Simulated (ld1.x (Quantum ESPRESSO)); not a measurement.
Logarithmic derivatives: Re (Z = 75), TM semilocal

ld1.x (Quantum ESPRESSO) 7.5 input, shortened:

```
&input
   title='Re', zed=75., rel=1, dft='PBE', iswitch=3,
   config='[Xe] 4f14 5d5 5f-2 6s1.75 6p0.25'
 /
 &inputp
   pseudotype=1, tm=.true., lloc=1,
   nlcc=.false.
 /
4
6S  1  0   1.75   0.00  2.35  2.35  0.0
5D  3  2   5.00   0.00  2.25  2.25  0.0
5F  4  3  -2.00   0.05  1.95  1.95  0.0
5P  2  1   6.00   0.00  1.30  1.30  0.0
 &test
   configts(1)='5p6 5d5 6s1.75 6p0.25'
 /
```

Occupied shells without a wave of their own: 6p. They enter only through the test configuration that unscreens the potential.

The phase is arctan(r·u′/u) with u = r·R(r), unwrapped; energies in Ry, scanned from -5 to 5 Ry. A pole is an energy at which the radial function vanishes at the test radius. The pseudo phase is shifted by a multiple of π to meet the all-electron one at the reference energy, and phase errors are pseudo minus all-electron; the curves can meet again beyond the range given. Levels narrower than the energy grid can be missing from the lists of poles.

For each channel, where are the poles, and over which energies does the pseudopotential scatter like the atom?

| channel | radius (bohr) | reference energy (Ry) | poles, all-electron | poles, pseudo | unbroken range about the reference energy with phases within 0.05 rad | phase error 1 Ry above the reference energy (rad) |
| --- | --- | --- | --- | --- | --- | --- |
| s | 2.56 | -0.46 | 2.29 | 1.97 | below 2.7 | -0.013 |
| p | 2.56 | -3.49 | -3.40, 4.10 | -3.40, 3.97 | the whole range | -0.000 |
| d | 2.56 | -0.42 | 0.19 | 0.19 | the whole range | +0.000 |
| f | 2.56 | 0.05 | -3.14, 3.94 | 3.53 | -3.1 to 1.5 | -0.006 |

Phases in the s channel:

```tsv
E (Ry)	all-electron	pseudo
-5.00	1.377	1.370
-4.74	1.369	1.363
-4.48	1.361	1.355
-4.22	1.352	1.346
-3.96	1.341	1.336
-3.70	1.330	1.324
-3.44	1.317	1.311
-3.18	1.301	1.296
-2.92	1.283	1.278
-2.66	1.261	1.256
-2.40	1.234	1.229
-2.14	1.200	1.195
-1.88	1.156	1.150
-1.62	1.095	1.090
-1.36	1.008	1.002
-1.10	0.873	0.868
-0.84	0.648	0.645
-0.58	0.261	0.261
-0.32	-0.285	-0.286
-0.06	-0.757	-0.763
0.20	-1.045	-1.054
0.46	-1.214	-1.226
0.72	-1.320	-1.334
0.98	-1.393	-1.409
1.24	-1.445	-1.464
1.50	-1.486	-1.508
1.76	-1.518	-1.545
2.02	-1.546	-1.577
2.28	-1.569	-1.607
2.54	-1.591	-1.636
2.80	-1.610	-1.667
3.06	-1.629	-1.701
3.32	-1.647	-1.742
3.58	-1.665	-1.797
3.84	-1.685	-1.878
4.10	-1.705	-2.018
4.36	-1.727	-2.326
4.62	-1.753	-3.107
4.88	-1.782	-3.952
```

Run time: the calculation behind this needed 1.8 s on one thread (processor not recorded).
